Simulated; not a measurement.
A set of 12 reactions (isomerisation), with CCSD(T)/CBS values in kJ/mol:

```json
{"reaction": "`C[SiH2][SiH](C)F` → `CC[SiH2][SiH2]F`", "ΔE": "59.7"}
{"reaction": "`C/C=C(\\F)[SiH3]` → `C=C(C)[SiH2]F`", "ΔE": "-211.2"}
{"reaction": "`[CH3][AlH][N]=C=O` → `N=C=C[O][AlH2]`", "ΔE": "259.8"}
{"reaction": "`C1=CC1` → `C#CC`", "ΔE": "-97.7"}
{"reaction": "`CC1=NC=C1` → `C/C=C\\C#N`", "ΔE": "-254.8"}
{"reaction": "`B[Se]CC` → `CBC[SeH]`", "ΔE": "23.9"}
{"reaction": "`CC(C)CC(=O)O` → `COC1CCCO1`", "ΔE": "128.4"}
{"reaction": "`N[CH]1[SiH2][GeH2]1` → `[SiH3]/N=[CH]\\[GeH3]`", "ΔE": "-58.4"}
{"reaction": "`C=C(C=N)OC` → `CCN=C=CO`", "ΔE": "41.2"}
{"reaction": "`CCCN` → `CC(C)N`", "ΔE": "-14.2"}
{"reaction": "`[SiH3]C[O][SnH3]` → `[CH3][SnH2][SiH2]O`", "ΔE": "-188.1"}
{"reaction": "`CB(F)C=O` → `C=C(F)BO`", "ΔE": "29.5"}
```

Gas-phase electronic energies from the program, PBE0-D4/def2-TZVP geometries. CCSD(T)/CBS adds triple-zeta CCSD(T) − MP2 to the extrapolated MP2 energy (def2 sets, frozen cores). Small cases extrapolate CCSD(T) itself. Double bonds are as drawn, so ΔE can hold a change between cis and trans. DFT in def2-TZVPP. Elements past krypton have def2 core potentials. For Ge, Se, Sn outer-core shells are correlated without core-valence functions, which leaves a few kJ/mol of doubt a bond. Scalar relativity is left out up to krypton. One conformer a species, not always the lowest. Close contacts that the SMILES don't draw, and that count in the energies: Se···B 2.35 Å in `CBC[SeH]`.

Problem. Give the mean, mean absolute and largest difference (level minus CCSD(T)/CBS, kJ/mol) for: PBE-D4, PBE0-D4, ωB97X-V, ωB97M-V, B2PLYP, r2SCAN, HF/def2-TZVPP, MP2/def2-TZVPP, SCS-MP2/def2-TZVPP, CCSD/def2-TZVPP, MP2/def2-QZVPP, HF/CBS(def2), MP2/CBS(def2), CCSD/CBS(def2). (Best estimate.)

Solution. The calculation gave: 
| level | mean | mean absolute | largest |
| --- | --- | --- | --- |
| PBE-D4 | 4.3 | 9.4 | 26.7 |
| PBE0-D4 | 3.9 | 8.1 | 18.7 |
| ωB97X-V | 3.7 | 6.7 | 14.7 |
| ωB97M-V | 1.3 | 4.3 | 10.0 |
| B2PLYP | -1.2 | 7.0 | -20.4 |
| r2SCAN | 2.2 | 7.4 | 13.8 |
| HF/def2-TZVPP | -3.8 | 15.4 | -52.7 |
| MP2/def2-TZVPP | -0.6 | 6.6 | 22.7 |
| SCS-MP2/def2-TZVPP | -1.5 | 7.0 | -20.7 |
| CCSD/def2-TZVPP | -1.0 | 4.1 | -12.5 |
| MP2/def2-QZVPP | -0.8 | 6.7 | 20.8 |
| HF/CBS(def2) | -4.2 | 15.4 | -54.7 |
| MP2/CBS(def2) | -0.7 | 7.2 | 20.3 |
| CCSD/CBS(def2) | -1.1 | 1.6 | -6.2 |

The largest T1 diagnostic in the set is 0.019, for `CC1=NC=C1` (customary mark 0.02).

CCSD(T)/CBS is a level of theory with its own doubt, and the functionals carry their triple-zeta basis error, so these figures describe this set and don't rank the functionals.

Wall-clock times of runs on species here (7 to 17 atoms): PBE-D4/def2-TZVPP single point (24 runs), 0.35 to 6.5 s each on 2 to 4 threads, plus one NVIDIA H100 GPU for 2 of the runs; B97M-V/def2-TZVPP single point (15 runs), 0.8 to 14 s each on 2 to 4 threads, plus one NVIDIA H100 GPU for one of the runs; CCSD(T)/def2-QZVPP single point, 22 s on one NVIDIA H100 GPU, with 2 threads; CCSD(T)/def2-TZVPP single point (24 runs), 1.8 s to 15 min each on 2 to 4 threads, plus one NVIDIA H100 GPU for 2 of the runs. They ran on various AMD EPYC, Arm Neoverse and Intel Xeon processors (where recorded). Some hosts and some GPUs were shared with other jobs. The program was a development build.
